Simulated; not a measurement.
The numbers below are computed, except where a source is named.
All-electron atom: Mt1.5+ in [Rn] 5f14 6d(up 3.5, down 3.5) 7s(up 0.5, down 0) (fractional occupations, a model configuration). Level of theory: scalar-relativistic Kohn-Sham, PBE, spin-polarised, spherical densities, point nucleus (a radial shooting solver on a logarithmic mesh with Libxc functionals).

Unscreened Slater integrals over Kohn-Sham orbitals (eV). They are taken over the spin-up orbitals.

integral     value
F0(6d,6d)   13.094
F2(6d,6d)   6.9125
F4(6d,6d)   4.5985
F0(6d,7s)   10.961
G2(6d,7s)   4.0773
F0(6d,5f)   16.514
F2(6d,5f)   4.7585
F4(6d,5f)   2.3422
G1(6d,5f)   1.6950
G3(6d,5f)   1.4815
G5(6d,5f)   1.1824
F0(6d,6p)   15.259
F2(6d,6p)   7.3078
G1(6d,6p)   8.0633
G3(6d,6p)   5.0620
F0(7s,7s)   9.8469
F0(7s,5f)   12.531
G3(7s,5f)  0.55400
F0(7s,6p)   11.929
G1(7s,6p)   1.4108
F0(5f,5f)   31.700
F2(5f,5f)   16.099
F4(5f,5f)   10.701
F6(5f,5f)   7.9389
F0(5f,6p)   22.769
F2(5f,6p)   9.2658
G2(5f,6p)   4.6829
G4(5f,6p)   3.6828
F0(6p,6p)   19.442
F2(6p,6p)   10.649

Derived for the open shells (J is the average intra-shell exchange parameter used in DFT+U). 6d: Racah B = F2/49 - 5 F4/441 = 0.08893 eV, C = 35 F4/441 = 0.3650 eV, C/B = 4.10, F4/F2 = 0.665, J = (F2 + F4)/14 = 0.8222 eV.

Run time: the calculation behind this took 0.45 s of wall time on one thread (processor not recorded).
